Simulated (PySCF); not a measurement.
Compound: C4H3F3Si.
SMILES: `C=C(F)C#C[SiH](F)F`

Jobs on this species (11 atoms, 68 electrons) with PySCF (density fitting). Hardware of each: one thread of an Arm Neoverse N1 (shared host). Times come from a shared host and carry two figures at best. Peak memory is the resident size of the whole Python process, interpreter and libraries included.

Question: Rank these jobs by wall time, shortest first.
A. PBE0/STO-3G; shieldings, charges and field gradients; 47 basis functions
B. PBE0/def2-SVP; shieldings, charges and field gradients; 131 basis functions
C. wB97X-D/def2-SVPD; 10 singlets by full TDDFT, 4 Tamm–Dancoff triplets, polarisability, ΔSCF ions; 197 basis functions
D. CAM-B3LYP/pcSseg-1; shieldings; 158 basis functions

Answer: A (7.3 s), B (19 s), D (32 s), C (2.2 min).

All jobs:

| level and settings | work | basis functions | SCF cycles | wall time | peak memory |
| --- | --- | --- | --- | --- | --- |
| PBE0/STO-3G | shieldings, charges and field gradients | 47 | 14 | 7.3 s | 0.45 GiB |
| PBE0/def2-SVP | shieldings, charges and field gradients | 131 | 14 | 19 s | 0.67 GiB |
| mPW1PW91/pcSseg-1 | shieldings | 158 | 14 | 22 s | 0.87 GiB |
| B97-2/pcSseg-1 | shieldings | 158 | 14 | 22 s | 0.87 GiB |
| PBE0/def2-SVP | 10 singlets by full TDDFT, 4 Tamm–Dancoff triplets, polarisability | 131 | 14 | 27 s | 0.67 GiB |
| B97-D/pcSseg-1 | shieldings | 158 | 17 | 31 s | 0.79 GiB |
| CAM-B3LYP/pcSseg-1 | shieldings | 158 | 13 | 32 s | 0.90 GiB |
| PBE0/6-311+G(2d,p) | shieldings, charges and field gradients | 242 | 14 | 49 s | 1.0 GiB |
| wB97X-D/def2-SVPD | 10 singlets by full TDDFT, 4 Tamm–Dancoff triplets, polarisability, ΔSCF ions | 197 | 14 | 2.2 min | 0.95 GiB |

Q: What do all jobs in the table cost together?

A: About 5.7 min; the longest takes about 39 % of that, and about 18 times as long as the shortest.
